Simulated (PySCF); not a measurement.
C₂H₈BFSSi (SMILES CB(C)S[SiH2]F), singlet, geometry from GFN2-xTB, with bond 7-1 at 1.4 times its length. Base run: CASSCF(2,3)/STO-3G (PySCF).

PySCF was given this input:
```python
from pyscf import gto, scf, mcscf
import numpy

mol = gto.Mole()
mol.atom = '''
    Si    1.66907317    0.22703757   -0.55610327
    F     1.62599108    1.65935182    0.17828158
    S     0.21935744   -1.09259282    0.30825175
    B    -1.39021116   -0.30720877    0.18451340
    C    -2.61674988   -1.06019257    0.83114778
    C    -1.58377147    1.08051380   -0.54449456
    H     1.28153589    0.64907303   -2.50259935
    H     2.94716373   -0.35900216   -0.22608730
    H    -3.05999900   -0.45662418    1.62331160
    H    -3.40857930   -1.21929699    0.09964137
    H    -2.35970595   -2.02605448    1.25909305
    H    -1.27139684    1.03298270   -1.58832250
    H    -0.97940908    1.86129822   -0.08339506
    H    -2.61681333    1.42111486   -0.53138608
'''
mol.basis = 'sto-3g'
mol.verbose = 3
mol.build()

mf = scf.RHF(mol)
mf.kernel()
mc = mcscf.CASSCF(mf, 3, 2)
mc.fix_spin_(ss=0.0)
mc.kernel()
occ = numpy.linalg.eigvalsh(mc.fcisolver.make_rdm1(mc.ci, mc.ncas, mc.nelecas))[::-1]
ss = mc.fcisolver.spin_square(mc.ci, mc.ncas, mc.nelecas)[0]
print('natural occupations', occ.round(4), ' <S^2>', round(ss, 4))
```

The base run was repeated with changes; each row names its change, and settings that it needs were set with it.

```
change                                   ΔE vs base (mEh)                      natural occupations  <S^2> of the state
---------------------------------------  ----------------  ---------------------------------------  ------------------
base                                                0.000                           1.88 0.12 0.00                0.00
conv_tol = 1e-5                                     0.000                           1.88 0.12 0.00                0.00
active space = 10 electrons, 8 orbitals           -28.897  2.00 2.00 1.98 1.98 1.88 0.12 0.02 0.02                0.00
correction = SC-NEVPT2                             -208.9                           1.88 0.12 0.00                0.00
active space = 10 electrons, 9 orbitals               ___                                      ___                0.00
orbitals = fixed (CASCI)                              ___                                      ___                0.00
active space = 8 electrons, 7 orbitals                ___                                      ___                0.00
active space = 4 electrons, 5 orbitals            -11.037                 1.98 1.88 0.12 0.01 0.00                0.00
solver = newton                                     0.000                           1.88 0.12 0.00                0.00
start = MP2 natural orbitals                       -0.108                           1.88 0.12 0.00                0.00
state_average = 2 states                           45.619                                        -                   -
```

### Question
Complete the blanks.

### Answer

- active space = 10 electrons, 9 orbitals, ΔE vs base (mEh): -46.465
- active space = 10 electrons, 9 orbitals, natural occupations: 2.00 1.98 1.97 1.97 1.88 0.12 0.03 0.02 0.02
- orbitals = fixed (CASCI), ΔE vs base (mEh): 35.713
- orbitals = fixed (CASCI), natural occupations: 1.99 0.01 0.00
- active space = 8 electrons, 7 orbitals, ΔE vs base (mEh): -27.305
- active space = 8 electrons, 7 orbitals, natural occupations: 2.00 1.98 1.98 1.88 0.12 0.02 0.02

Active orbitals are taken around the Fermi level unless the row says otherwise; CASSCF can end in different local minima, and two programs can end on different orbitals. State-averaged rows give the lowest state.
